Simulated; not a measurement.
Sm, 62 electrons, occupied as [Xe] 4f6 6s2. Calculated with a radial shooting solver on a logarithmic mesh with Libxc functionals: scalar-relativistic Kohn-Sham, AM05, spin-polarised, spherical densities, finite nucleus; open shells are filled with parallel spins first (spin-orbit coupling, left out, can overturn this in heavy ions); Fermi nuclear charge, rms radius 5.0819 fm.

Unscreened Slater integrals over Kohn-Sham orbitals (eV). They are taken over the spin-up orbitals.

integral,value
"F0(6s,6s)",5.7643
"F0(6s,4f)",7.5116
"G3(6s,4f)",0.28287
"F0(6s,5p)",7.2513
"G1(6s,5p)",0.49369
"F0(6s,5s)",7.3501
"G0(6s,5s)",0.25848
"F0(4f,4f)",26.069
"F2(4f,4f)",11.953
"F4(4f,4f)",7.4182
"F6(4f,4f)",5.3146
"F0(4f,5p)",17.519
"F2(4f,5p)",6.3196
"G2(4f,5p)",3.6605
"G4(4f,5p)",2.7430
"F0(4f,5s)",19.727
"G3(4f,5s)",4.1244
"F0(5p,5p)",14.886
"F2(5p,5p)",7.9824
"F0(5p,5s)",15.994
"G1(5p,5s)",10.637
"F0(5s,5s)",17.457

Derived for the open shells (J is the average intra-shell exchange parameter used in DFT+U). 4f: F4/F2 = 0.621, F6/F2 = 0.445, J = (286 F2 + 195 F4 + 250 F6)/6435 = 0.9625 eV.

Run time: the calculation behind this needed 0.36 s of wall time on one thread (processor not recorded).
